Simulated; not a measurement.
Question: All-electron calculation, scalar-relativistic Kohn-Sham, LDA (Slater exchange, Perdew-Wang correlation), spin-polarised, spherical densities, finite nucleus; open shells are filled with parallel spins first (spin-orbit coupling, left out, can overturn this in heavy ions); Fermi nuclear charge, rms radius of each element as measured or else 0.836 A^(1/3) + 0.57 fm. Program: a radial shooting solver on a logarithmic mesh with Libxc functionals. Response by self-consistent Sternheimer equations with the Hartree and adiabatic LDA kernel, the relativistic mass of each level held fixed and spin-orbit coupling left out. For heavy and open-shell atoms this level of theory can miss by tens of per cent. Rank Nb, F, Hg3+, Ca, Sr, Ba, N, Fr2+, Db, Dy2+ (NIST ground configurations) by static dipole polarisability, largest first.

Answer: Ba 238.6, Sr 178.4, Ca 146.5, Nb 88.10, Db 75.78, Fr2+ 14.64, Dy2+ 9.250, N 8.191, Hg3+ 5.742, F 4.212 bohr^3.

Time and hardware: 10 timed runs behind this took 0.29 to 4.3 s of wall time each (median 2 s), on one thread (processor not recorded).
